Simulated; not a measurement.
# Nudged elastic band run: ClGeH$_{9}$N$_{2}$

Input:

```yaml
crystal:
  periodic: [false, false, false]
  atoms:
    - { symbol: Ge, position_ang: [-0.821112, -0.052498, -2.334003] }
    - { symbol: Cl, position_ang: [1.167286, -0.721643, -1.710569] }
    - { symbol: H, position_ang: [-0.672237, 0.247672, -3.828166] }
    - { symbol: H, position_ang: [-1.796226, -1.198329, -2.113254] }
    - { symbol: H, position_ang: [-1.161557, 1.215053, -1.565161] }
    - { symbol: H, position_ang: [-0.277871, -0.264202, 1.264361] }
    - { symbol: "N", position_ang: [-1.109961, -0.733048, 0.951422] }
    - { symbol: H, position_ang: [2.022787, 0.706414, 0.789598] }
    - { symbol: "N", position_ang: [2.081854, 1.077495, 1.721823] }
    - { symbol: H, position_ang: [-1.827967, -0.571131, 1.637248] }
    - { symbol: H, position_ang: [-0.907063, -1.71858, 0.954221] }
    - { symbol: H, position_ang: [1.304755, 1.698109, 1.862976] }
    - { symbol: H, position_ang: [1.997411, 0.314687, 2.369605] }
magnetization:
  spin_polarized: true
basis:
  gaussian: { orbitals: def2-SVP }
hamiltonian:
  xc: hf
neb:
  order_check: false
  images: 7
  f_tol: 0.2
  max_iterations: 60
  final_atoms:
    - { symbol: Ge, position_ang: [-1.49969586, 0.00071419, -1.62815399] }
    - { symbol: Cl, position_ang: [2.82636826, -0.86215748, -0.42406399] }
    - { symbol: H, position_ang: [-2.07534858, -0.95969819, -2.68551757] }
    - { symbol: H, position_ang: [-2.61673592, 0.92054662, -1.12411643] }
    - { symbol: H, position_ang: [-0.36388786, 0.8134716, -2.25807965] }
    - { symbol: H, position_ang: [0.27030101, 0.56825419, 1.50507096] }
    - { symbol: "N", position_ang: [-0.81250148, -0.87057859, -0.15707265] }
    - { symbol: H, position_ang: [2.12290594, -0.16030936, 0.3737303] }
    - { symbol: "N", position_ang: [0.85512507, 1.10230513, 2.12630088] }
    - { symbol: H, position_ang: [-1.49406059, -1.31261096, 0.43451068] }
    - { symbol: H, position_ang: [-0.08128883, -1.53156614, -0.35308878] }
    - { symbol: H, position_ang: [1.35948578, 1.79634361, 1.60469419] }
    - { symbol: H, position_ang: [1.50943205, 0.49528438, 2.58588704] }
  initial_path:
    images:
      - { positions_ang: [[-0.821112, -0.052498, -2.334003], [1.167286, -0.721643, -1.710569], [-0.672237, 0.247672, -3.828166], [-1.796226, -1.198329, -2.113254], [-1.161557, 1.215053, -1.565161], [-0.277871, -0.264202, 1.264361], [-1.109961, -0.733048, 0.951422], [2.022787, 0.706414, 0.789598], [2.081854, 1.077495, 1.721823], [-1.827967, -0.571131, 1.637248], [-0.907063, -1.71858, 0.954221], [1.304755, 1.698109, 1.862976], [1.997411, 0.314687, 2.369605]] }
      - { positions_ang: [[-0.84749789, -0.03705645, -2.14792342], [1.28559401, -0.60055994, -1.60535968], [-0.67612556, -0.06235707, -3.54131024], [-1.96157028, -0.88661743, -1.94401833], [-1.00404656, 1.27301594, -1.61236278], [-0.18782561, -0.20342533, 1.2446188], [-1.0245481, -0.74647095, 0.83483059], [1.93668318, 0.63696378, 0.67538184], [1.85229647, 0.98051485, 1.67478884], [-1.7908657, -0.65211342, 1.45487899], [-0.75973693, -1.71183568, 0.82297344], [1.23800315, 1.69460369, 1.80450274], [1.93973881, 0.31533701, 2.3391002]] }
      - { positions_ang: [[-0.87388378, -0.02161491, -1.96184384], [1.40390202, -0.47947688, -1.50015036], [-0.68001412, -0.37238613, -3.25445448], [-2.12691456, -0.57490587, -1.77478265], [-0.84653611, 1.33097888, -1.65956455], [-0.09778021, -0.14264866, 1.22487661], [-0.93913519, -0.75989389, 0.71823918], [1.85057936, 0.56751357, 0.56116568], [1.62273894, 0.8835347, 1.62775467], [-1.7537644, -0.73309584, 1.27250998], [-0.61241086, -1.70509136, 0.69172589], [1.17125131, 1.69109839, 1.74602947], [1.88206662, 0.31598702, 2.3085954]] }
      - { positions_ang: [[-0.90026967, -0.00617336, -1.77576426], [1.52221003, -0.35839382, -1.39494104], [-0.68390268, -0.6824152, -2.96759871], [-2.29225884, -0.2631943, -1.60554698], [-0.68902567, 1.38894182, -1.70676633], [-0.00773482, -0.081872, 1.20513441], [-0.85372229, -0.77331684, 0.60164778], [1.76447554, 0.49806335, 0.44694952], [1.39318141, 0.78655455, 1.58072051], [-1.7166631, -0.81407826, 1.09014097], [-0.46508479, -1.69834705, 0.56047833], [1.10449946, 1.68759308, 1.68755621], [1.82439443, 0.31663702, 2.27809061]] }
      - { positions_ang: [[-0.92665556, 0.00926818, -1.58968468], [1.64051804, -0.23731076, -1.28973172], [-0.68779124, -0.99244427, -2.68074295], [-2.45760312, 0.04851726, -1.43631131], [-0.53151522, 1.44690476, -1.7539681], [0.08231057, -0.02109533, 1.18539222], [-0.76830939, -0.78673979, 0.48505637], [1.67837172, 0.42861313, 0.33273335], [1.16362388, 0.68957439, 1.53368634], [-1.6795618, -0.89506067, 0.90777196], [-0.31775872, -1.69160273, 0.42923078], [1.03774762, 1.68408777, 1.62908294], [1.76672223, 0.31728703, 2.24758581]] }
      - { positions_ang: [[-1.06991563, 0.00712968, -1.59930201], [1.93698059, -0.39352244, -1.07331479], [-1.03468058, -0.98425775, -2.6819366], [-2.49738632, 0.2665246, -1.35826259], [-0.48960838, 1.28854647, -1.87999599], [0.12930818, 0.12624205, 1.2653119], [-0.77935741, -0.80769949, 0.32452411], [1.78950527, 0.28138251, 0.34298259], [1.08649918, 0.79275708, 1.68183998], [-1.6331865, -0.99944825, 0.78945664], [-0.25864125, -1.65159358, 0.23365089], [1.11818216, 1.71215173, 1.62298575], [1.70239969, 0.36178637, 2.33216112]] }
      - { positions_ang: [[-1.21317571, 0.00499119, -1.60891933], [2.23344315, -0.54973412, -0.85689786], [-1.38156991, -0.97607123, -2.68313026], [-2.53716952, 0.48453194, -1.28021387], [-0.44770154, 1.13018818, -2.00602388], [0.17630579, 0.27357943, 1.34523159], [-0.79040543, -0.82865919, 0.16399186], [1.90063883, 0.13415189, 0.35323183], [1.00937448, 0.89593976, 1.82999361], [-1.58681119, -1.10383582, 0.67114132], [-0.19952378, -1.61158443, 0.038071], [1.1986167, 1.74021569, 1.61688856], [1.63807714, 0.40628571, 2.41673642]] }
      - { positions_ang: [[-1.35643578, 0.00285269, -1.61853666], [2.52990571, -0.7059458, -0.64048093], [-1.72845924, -0.96788471, -2.68432391], [-2.57695272, 0.70253928, -1.20216515], [-0.4057947, 0.97182989, -2.13205177], [0.2233034, 0.42091681, 1.42515128], [-0.80145346, -0.84961889, 0.00345961], [2.01177238, -0.01307873, 0.36348107], [0.93224977, 0.99912244, 1.97814724], [-1.54043589, -1.20822339, 0.552826], [-0.1404063, -1.57157528, -0.15750889], [1.27905124, 1.76827965, 1.61079137], [1.5737546, 0.45078504, 2.50131173]] }
      - { positions_ang: [[-1.49969586, 0.00071419, -1.62815399], [2.82636826, -0.86215748, -0.42406399], [-2.07534858, -0.95969819, -2.68551757], [-2.61673592, 0.92054662, -1.12411643], [-0.36388786, 0.8134716, -2.25807965], [0.27030101, 0.56825419, 1.50507096], [-0.81250148, -0.87057859, -0.15707265], [2.12290594, -0.16030936, 0.3737303], [0.85512507, 1.10230513, 2.12630088], [-1.49406059, -1.31261096, 0.43451068], [-0.08128883, -1.53156614, -0.35308878], [1.35948578, 1.79634361, 1.60469419], [1.50943205, 0.49528438, 2.58588704]] }
```

Launched with:

```bash
$ dft run input.yaml --threads 4 --pin off --max-ram 5120MiB --backend cpu --events-out ev --progress --plain --runs-dir out
```

Output, in part (warnings, iteration lines, the closing report on the highest movable image, with atoms numbered from 0):

```
NEB end point (image 0): max|allowed force component| = 2.050e-2 eV/Å (the criterion of neb.relax_end_points is 4.000e-2)
NEB end point (image 8): max|allowed force component| = 1.434e-2 eV/Å (the criterion of neb.relax_end_points is 4.000e-2)
NEB iter   1: max|band force component| = 1.030e1 eV/Å  barrier→ = 3.3273 eV  barrier← = 2.5057 eV  Δτ_max = 0.2000 Å  (278 SCF iters)
NEB iter   2: max|band force component| = 2.721e0 eV/Å  barrier→ = 1.4832 eV  barrier← = 0.6615 eV  Δτ_max = 0.2000 Å  (208 SCF iters)
NEB iter   3: max|band force component| = 5.948e0 eV/Å  barrier→ = 1.6373 eV  barrier← = 0.8156 eV  Δτ_max = 0.1016 Å  (204 SCF iters)
NEB iter   4: max|band force component| = 1.493e0 eV/Å  barrier→ = 1.0889 eV  barrier← = 0.2673 eV  Δτ_max = 0.2000 Å  (198 SCF iters)
NEB iter   5: max|band force component| = 9.218e-1 eV/Å  barrier→ = 0.9755 eV  barrier← = 0.1539 eV  Δτ_max = 0.2000 Å  (190 SCF iters)
NEB iter   6: max|band force component| = 5.525e0 eV/Å  barrier→ = 1.7226 eV  barrier← = 0.9010 eV  Δτ_max = 0.1016 Å  (199 SCF iters)
NEB iter   7: max|band force component| = 2.942e0 eV/Å  barrier→ = 0.8781 eV  barrier← = 0.0565 eV  Δτ_max = 0.1008 Å  (189 SCF iters)
NEB iter   8: max|band force component| = 7.398e-1 eV/Å  barrier→ = 0.8402 eV  barrier← = 0.0185 eV  Δτ_max = 0.2000 Å  (187 SCF iters)
NEB iter   9: max|band force component| = 8.929e-1 eV/Å  barrier→ = 1.0065 eV  barrier← = 0.1848 eV  Δτ_max = 0.1004 Å  (196 SCF iters)
NEB iter  10: max|band force component| = 5.939e-1 eV/Å  barrier→ = 1.0330 eV  barrier← = 0.2114 eV  Δτ_max = 0.1001 Å  (182 SCF iters)
NEB iter  11: max|band force component| = 6.219e-1 eV/Å  barrier→ = 0.9430 eV  barrier← = 0.1214 eV  Δτ_max = 0.0505 Å  (186 SCF iters)
NEB iter  12: max|band force component| = 5.924e-1 eV/Å  barrier→ = 0.8393 eV  barrier← = 0.0177 eV  Δτ_max = 0.0502 Å  (182 SCF iters)
NEB iter  13: max|band force component| = 4.570e-1 eV/Å  barrier→ = 0.8293 eV  barrier← = 0.0077 eV  CI = image 7  Δτ_max = 0.0502 Å  (184 SCF iters)
NEB iter  14: max|band force component| = 4.545e-1 eV/Å  barrier→ = 0.8290 eV  barrier← = 0.0073 eV  CI = image 7  Δτ_max = 0.0250 Å  (183 SCF iters)
NEB iter  15: max|band force component| = 4.267e-1 eV/Å  barrier→ = 0.8291 eV  barrier← = 0.0074 eV  CI = image 7  Δτ_max = 0.0250 Å  (183 SCF iters)
NEB iter  16: max|band force component| = 1.453e-1 eV/Å  barrier→ = 0.8290 eV  barrier← = 0.0073 eV  CI = image 7  Δτ_max = 0.0000 Å  (398 SCF iters)
Total energy: -72069.75138407 eV, -2648.5145127324 hartree
Atom 0 at    -1.404969    -0.019067    -1.584871 Å, force    -0.008050    -0.004986     0.022242 eV/Å
Atom 1 at     2.583134    -0.761854    -0.734868 Å, force    -0.019096     0.026722     0.039783 eV/Å
Atom 2 at    -1.426912    -0.986779    -2.778716 Å, force    -0.003547    -0.002385    -0.004036 eV/Å
Atom 3 at    -2.804185     0.571905    -1.374800 Å, force     0.008170     0.000846     0.004329 eV/Å
Atom 4 at    -0.397133     1.098792    -1.867253 Å, force     0.003951     0.003073    -0.006994 eV/Å
Atom 5 at     0.297520     0.538658     1.581233 Å, force     0.020651     0.001555    -0.002347 eV/Å
Atom 6 at    -0.941434    -0.860620    -0.010463 Å, force    -0.006270     0.000837    -0.015066 eV/Å
Atom 7 at     2.027109    -0.073714     0.185552 Å, force     0.016896    -0.032984    -0.037134 eV/Å
Atom 8 at     0.966269     1.059728     2.123900 Å, force    -0.051389     0.010639     0.010483 eV/Å
Atom 9 at    -1.714657    -1.221528     0.519051 Å, force     0.003354    -0.001722    -0.003749 eV/Å
Atom 10 at    -0.245891    -1.580200    -0.095315 Å, force     0.004140     0.005080     0.000138 eV/Å
Atom 11 at     1.377917     1.783526     1.564246 Å, force     0.012574     0.003759    -0.006644 eV/Å
Atom 12 at     1.683331     0.451151     2.472404 Å, force     0.018616    -0.010432    -0.001003 eV/Å
Dipole moment:    -0.120230    -0.211642    -0.084424 e Å
```

The run converged. The threshold of 0.2 eV/Å is loose, so the images may lie well off the minimum-energy path. The profile has 3 maxima (images 3, 5, 7) with wells between them (images 4, 6): this band takes more than one step, which may be the mechanism or a detour left from its start path. The top lies less than 8 meV above the higher end, about what the thresholds resolve: that end is a shoulder or a very shallow well. The order of the point at the top wasn't checked. The orbitals were unrestricted but ended closed-shell.

Final band (atoms are numbered from 1 in the order of the input):

```
image  path coordinate (Å)  energy (kcal/mol)  Ge1–Cl2 (Å)  H6–N7 (Å)  H8–N9 (Å)
    0                 0.00                0.0         2.19       1.01       1.01
    1                 1.18                2.6         2.20       1.00       1.00
    2                 2.36               11.6         2.29       1.01       1.01
    3                 3.55               12.4         2.66       1.03       1.01
    4                 4.73               10.3         3.08       1.03       1.02
    5                 5.92               14.8         3.44       1.87       1.08
    6                 7.11               12.0         3.92       2.39       1.88
    7                 8.29               19.1         4.14       2.45       2.48
    8                 9.46               18.9         4.57       2.45       2.50
```

The run took 6 min on 4 threads of Arm Neoverse N1, with other jobs on the host, peak memory 0.44 GiB.
